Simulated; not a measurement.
Reactions of GeH$_{7}$NOSi (`[NH2][GeH2][SiH2]O`).

Computed with an electronic-structure code on PBE0-D4/def2-TZVP structures; ΔE is electronic, products minus reactants. CBS: MP2 limit from def2 TZ/QZ plus the TZ coupled-cluster correction, frozen cores. This one scheme is used for every species. For Ge outer-core shells are correlated without core-valence functions, which leaves a few kJ/mol of doubt a bond. Scalar relativity is left out up to krypton. Each species was taken in one conformer, which may not be the lowest.

Question: Order these by ΔE at CCSD(T)/CBS, lowest first. (Estimate.)
A. `[NH2][GeH2][SiH2]O` + `[AlH2][SiH3]` → `O[SiH2][AlH][SiH3]` + `[NH2][GeH3]`
B. `[NH2][GeH2][SiH2]O` + `C[SiH](O)O` → `C[SiH](O)O[SiH2]O` + `[NH2][GeH3]`
C. `[NH2][GeH2][SiH2]O` + `S[SiH](Cl)Cl` → `O[SiH2]S[SiH](Cl)Cl` + `[NH2][GeH3]`
D. `[NH2][GeH2][SiH2]O` + `C=C=C(O)F` → `C=C=C(O)[SiH2]O` + `[NH2][GeH2][F]`
E. `[NH2][GeH2][SiH2]O` + `CBO[SiH](N)F` → `[NH2][GeH2][O][SiH](N)F` + `CB[SiH2]O`
F. `[NH2][GeH2][SiH2]O` + `F[SiH](S)S` → `O[SiH2][GeH2][SH]` + `N[SiH](F)S`

Answer: D (-38.0 kcal/mol), B (-28.4 kcal/mol), C (-16.3 kcal/mol), F (-13.1 kcal/mol), A (+4.7 kcal/mol), E (+27.5 kcal/mol).

Largest T1 diagnostic: 0.013, for `O[SiH2][AlH][SiH3]`.

Wall-clock times of runs on species here: PBE0-D4/def2-TZVP vibrational analysis (9 runs), 38 s to 2.7 min each. They ran on 2 threads of various AMD EPYC and Arm Neoverse processors (where recorded). Some shared hosts; development build.
